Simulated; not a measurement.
Q: The mean radii <r> (bohr) of the occupied orbitals of an atom or ion are listed with their occupations. Method: scalar-relativistic Kohn-Sham, exchange-only PBE, spin-polarised, spherical densities, finite nucleus; Fermi nuclear charge, rms radius of each element as measured or else 0.836 A^(1/3) + 0.57 fm; computed with a radial shooting solver on a logarithmic mesh with Libxc functionals.

| orbital | occ. | <r> |
|---|---|---|
| 1s down | 1 | 0.01033 |
| 1s up | 1 | 0.01033 |
| 2s up | 1 | 0.04335 |
| 2s down | 1 | 0.04335 |
| 2p up | 3 | 0.04306 |
| 2p down | 3 | 0.04306 |
| 3s up | 1 | 0.1129 |
| 3s down | 1 | 0.1129 |
| 3p up | 3 | 0.1216 |
| 3p down | 3 | 0.1216 |
| 3d up | 5 | 0.1120 |
| 3d down | 5 | 0.1120 |
| 4s up | 1 | 0.2410 |
| 4s down | 1 | 0.2410 |
| 4p up | 3 | 0.2683 |
| 4p down | 3 | 0.2683 |
| 4d up | 5 | 0.2770 |
| 4d down | 5 | 0.2770 |
| 4f up | 7 | 0.2639 |
| 4f down | 7 | 0.2639 |
| 5s up | 1 | 0.4785 |
| 5s down | 1 | 0.4785 |
| 5p up | 3 | 0.5508 |
| 5p down | 3 | 0.5509 |
| 5d up | 5 | 0.6252 |
| 5d down | 5 | 0.6250 |
| 6s up | 1 | 1.001 |
| 6s down | 1 | 0.9972 |
| 6p up | 3 | 1.263 |
| 5f up | 7 | 0.7772 |
| 6p down | 3 | 1.256 |
| 5f down | 7 | 0.7739 |
| 7s up | 1 | 2.687 |
| 7s down | 1 | 2.812 |
| 6d up | 5 | 1.982 |
| 6d down | 2 | 2.059 |

Name the element and its charge. Open shells, if any, are filled with parallel spins first.

A: Z = 109, meitnerium, charge 0: Mt in [Rn] 5f14 6d7 7s2. The 1s radius gives Z: for a bare nucleus <r> = (2 gamma + 1)/(2Z) with gamma = sqrt(1 - (Z/c)^2), 0.01015 bohr for Z = 109, and screening makes it slightly larger (0.01033 here). The occupations add up to 109, and the charge is Z minus that.

The calculation behind this took 3 s (wall time) on one thread (processor not recorded).
